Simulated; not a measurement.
System: C6H11, net charge 0, doublet state. It need not be the lowest isomer of its formula. SMILES: C=CC[C](C)C
Structure (B3LYP-D3(BJ)/def2-TZVP minimum search):
```
C
C 1 1.4893
H 2 1.0926 1 111.67
H 2 1.0929 3 108.43 1 -123.21
H 2 1.1013 3 106.46 4 -114.47
C 1 1.4894 2 118.97 3 -163.20
H 6 1.0927 1 111.75 2 163.90
H 6 1.0932 7 108.36 1 123.25
H 6 1.1024 7 106.70 8 113.98
C 1 1.5009 2 118.44 3 37.69
H 10 1.0943 1 110.20 2 -45.11
H 10 1.0954 11 107.56 1 119.44
C 10 1.5090 11 108.76 12 118.10
C 13 1.3270 10 124.96 11 9.38
H 14 1.0827 13 121.75 10 177.92
H 14 1.0845 15 116.85 13 -179.73
H 13 1.0868 14 119.27 15 0.60
```
Charge 0, spin multiplicity 2.

Computed values are from the program. Cores are frozen in the correlated levels unless marked. UHF or UKS for open shells. No spin-orbit coupling. Non-relativistic. CBS(X,Y): correlation extrapolated as X^-3; Hartree-Fock from the larger set. The bracket is a focal-point correction in the basis named.

**Question.** What is the dipole moment at CCSD(T)/aug-cc-pVDZ?

**Answer.** 0.29 D.

**Question.** What is the T1 diagnostic at CCSD/cc-pVTZ?

**Answer.** 0.012.

**Question.** What is the total energy at RI-MP2/CBS(cc-pVTZ,cc-pVQZ)+[CCSD(T)-MP2]/cc-pVTZ?

**Answer.** -234.8595 Eh.

**Question.** What is the atomisation energy De at RI-MP2/CBS(cc-pVTZ,cc-pVQZ)+[CCSD(T)-MP2]/cc-pVTZ?

**Answer.** 6857.8 kJ/mol.
